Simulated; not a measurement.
Program: an electronic-structure code.

Input file:

```yaml
crystal:
  lattice:
    - [5.4, 0.0, 0.0]
    - [-4.05, 7.014806, 0.0]
    - [0.0, 0.0, 4.2768]
  atoms:
    - { symbol: Ru, position: [-0.03889886, -0.01331711, 0.05113109] }
    - { symbol: Ru, position: [0.15382923, 0.23606628, 0.46919079] }
    - { symbol: Ru, position: [-0.01219766, 0.33585577, -0.02672992] }
    - { symbol: Ru, position: [0.16513299, 0.56425753, 0.51454134] }
    - { symbol: Ru, position: [-0.02092551, 0.66998895, -0.01924118] }
    - { symbol: Ru, position: [0.13486619, 0.86728406, 0.45511618] }
    - { symbol: Ru, position: [0.51711266, -0.0070373, 0.03151818] }
    - { symbol: Ru, position: [0.67372805, 0.23457537, 0.48382157] }
    - { symbol: Ru, position: [0.5161642, 0.36409711, 0.01728003] }
    - { symbol: Ru, position: [0.65113733, 0.56247243, 0.51629123] }
    - { symbol: Ru, position: [0.48718064, 0.67173192, -0.00646954] }
    - { symbol: Ru, position: [0.66778893, 0.89567712, 0.52700141] }
    - { symbol: Li, position: [0.3088677, 0.10367202, 0.73977708] }
basis:
  ecutwfc: 500.0
kpoints:
  mp_grid: { grid: [2, 2, 3] }
hamiltonian:
  xc: r2scan
  dispersion: d3bj
scf:
  occupations: { method: fermi_dirac, width: 0.1 }
  lower_state_search: "off"
  max_iter: 73
md:
  timestep: 1
  n_steps: 25
  ensemble: nvt_langevin
  temperature: 840.0
  initial_velocities: maxwell_boltzmann
  seed: 584733
  pressure: 1.0
```

Run as:

```bash
$ dft run input.yaml --threads 4 --pin off --max-ram 10240MiB --backend cpu --events-out ev --progress --plain --runs-dir out
```

Problem. Does this input run?

Solution. The input was rejected before any iteration.

```
Error: invalid value for `md.pressure`: only applies to ensemble: npt_langevin — drop it or switch ensemble
```

Run time: the r2SCAN-D3(BJ) dynamics run behind this (13 atoms in its input) lasted 0.03 s of wall time on 4 threads of Intel Xeon Platinum 8488C (Sapphire Rapids). The host was shared with other jobs. The program was a development build.
